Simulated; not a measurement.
Gas-phase electronic energies from the program, PBE0-D4/def2-TZVP geometries. CCSD(T)/CBS is the MP2 limit (def2-TZVPP, def2-QZVPP) plus CCSD(T) − MP2 in def2-TZVPP, frozen cores. This one scheme is used for every species. Elements past krypton have def2 core potentials. For In outer-core shells are correlated without core-valence functions, which leaves a few kJ/mol of doubt a bond. One conformer a species, not always the lowest.

Reaction (ligand exchange at the In–N bond): `[F][In]([Cl])[N]([SiH3])[SiH3]` + `CC(C)(C)O` → `CC(C)(C)[O][In]([F])[Cl]` + `[SiH3]N[SiH3]`

| species | CCSD(T)/CBS(def2) energy (Eh) |
| --- | --- |
| `[F][In]([Cl])[N]([SiH3])[SiH3]` | -1385.98629 |
| `CC(C)(C)O` | -233.41670 |
| `CC(C)(C)[O][In]([F])[Cl]` | -982.29718 |
| `[SiH3]N[SiH3]` | -637.10515 |

Problem. Work out ΔE.

Solution. ΔE = (-982.29718) + (-637.10515) − (-1385.98629) − (-233.41670) = 0.00066 Eh = +0.02 eV.

Largest T1 diagnostic among the species: 0.015.

From r2SCAN to r2SCAN0 (25 % exact exchange), in def2-TZVPP and without D4, ΔE moves by +0.06 eV. At CCSD(T), def2-SVP lies −0.04 eV from the extrapolated value and def2-TZVPP +0.01 eV. Leaving LDA and LC-ωPBE aside and taking each functional with its dispersion term where it has one, the values, not all of them listed here, spread over 0.17 eV, from BLYP-D4 to PBE-QIDH.

Wall times of runs on species here: PBE0-D4/def2-TZVP vibrational analysis (2 runs), 2 to 2.8 min each. They ran on 2 threads of AMD EPYC 7R13 (where recorded), plus one NVIDIA H100 GPU for one of the runs. Some shared hosts and GPUs; development build.
